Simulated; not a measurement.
The numbers below are computed, except where a source is named.
Ionisation ladder of uranium, from U LXXXIX to U XCII. Each ion is in the ground configuration listed by NIST, and IE = E(next ion) - E(this ion), with E = 0 for the bare nucleus. Code: a radial shooting solver on a logarithmic mesh with Libxc functionals. Model: scalar-relativistic Kohn-Sham, PBE, spin-polarised, spherical densities, finite nucleus; open shells are filled with parallel spins first (spin-orbit coupling, left out, can overturn this in heavy ions); Fermi nuclear charge, rms radius 5.8571 fm.

species,configuration,E (hartree),"IE, Delta-SCF (eV)",-e(HOMO) (eV),HOMO,<r> HOMO (bohr),"IE, NIST (eV)",kind,error (eV)
U LXXXIX,[He] 2s2,-12041.3205,32481,32310,2s,0.0554,32400,theory,+81.1
U XC,[He] 2s1,-10847.6627,32935,32759,2s up,0.0552,32837,theory,+98.0
U XCI,[He],-9637.3406,130159,129459,1s,0.0136,129570,theory,+589.4
U XCII,1s1,-4854.0752,132086,131380,1s up,0.0135,131816.2,theory,+269.9

Reference values: NIST Atomic Spectra Database (exp. = measured, semi-emp. = semi-empirical, theory = theoretical value adopted there). Errors are taken from the NIST values before rounding. The ionisation energy per charge of the ion left behind rises most, in proportion, at U XCI ([He]), from 365.94 to 1430.3 eV.

Timing: 4 timed runs behind this took 0.03 to 0.07 s of wall time each, on one thread (processor not recorded).
